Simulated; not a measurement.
cis-[V(NH3)2(ox)2]- (C₄H₆N₂O₈V⁻). Total charge -1; triplet. Geometry PBE-D4/def2-SVP; atoms count from 1.

```xyz
21

V    -0.011   -0.124    0.074
N    -0.829    0.654   -1.804
H    -1.715    1.050   -1.452
H    -1.053   -0.195   -2.342
H    -0.361    1.324   -2.425
N     1.034    1.782    0.348
H     1.188    1.831    1.365
H     0.700    2.697    0.021
H     1.933    1.547   -0.100
O    -0.398   -1.832   -0.759
C     0.598   -2.517   -1.304
O     0.511   -3.634   -1.790
C     1.948   -1.701   -1.282
O     2.968   -2.118   -1.816
O     1.808   -0.559   -0.645
O    -1.810    0.528    0.666
C    -2.043    0.568    1.959
O    -3.065    0.964    2.505
C    -0.806    0.041    2.784
O    -0.821   -0.065    4.000
O     0.225   -0.241    1.997
```

Single mean-field runs in def2-TZVP are fitted with def2-universal-jkfit.

Q: Estimate the Mulliken populations from the PBE0/def2-TZVP orbitals of the program.

A: 
```csv
atom,charge (e),spin (α − β),d electrons
V1,0.89,2.11,3.35
N2,-0.63,-0.04,–
H3,0.29,0.00,–
H4,0.28,0.01,–
H5,0.24,0.00,–
N6,-0.63,-0.04,–
H7,0.28,0.01,–
H8,0.24,0.00,–
H9,0.29,0.00,–
O10,-0.49,-0.02,–
C11,0.28,0.00,–
O12,-0.35,0.00,–
C13,0.26,0.00,–
O14,-0.37,0.01,–
O15,-0.46,-0.02,–
O16,-0.46,-0.02,–
C17,0.26,0.00,–
O18,-0.37,0.01,–
C19,0.28,0.00,–
O20,-0.35,0.00,–
O21,-0.48,-0.02,–
```
Mulliken values depend strongly on the basis.

Q: Where does the spin sit?

A: Summed by element: V 2.11, N -0.07, H 0.03, O -0.07, C 0.01, of 2 unpaired in all. Largest on single atoms: V1 2.11, N6 -0.04, N2 -0.04.

Q: And the Mayer bond orders between heavy atoms (over 0.3)?

A: V1–N2 0.34 (2.19 Å); V1–N6 0.34 (2.19 Å); V1–O10 0.68 (1.94 Å); V1–O15 0.58 (2.00 Å); V1–O16 0.58 (2.00 Å); V1–O21 0.68 (1.94 Å); O10–C11 1.22 (1.33 Å); C11–O12 2.06 (1.22 Å); C11–C13 0.87 (1.58 Å); C13–O14 2.04 (1.22 Å); C13–O15 1.32 (1.31 Å); O16–C17 1.32 (1.32 Å); C17–O18 2.04 (1.22 Å); C17–C19 0.87 (1.58 Å); C19–O20 2.06 (1.22 Å); C19–O21 1.22 (1.33 Å).
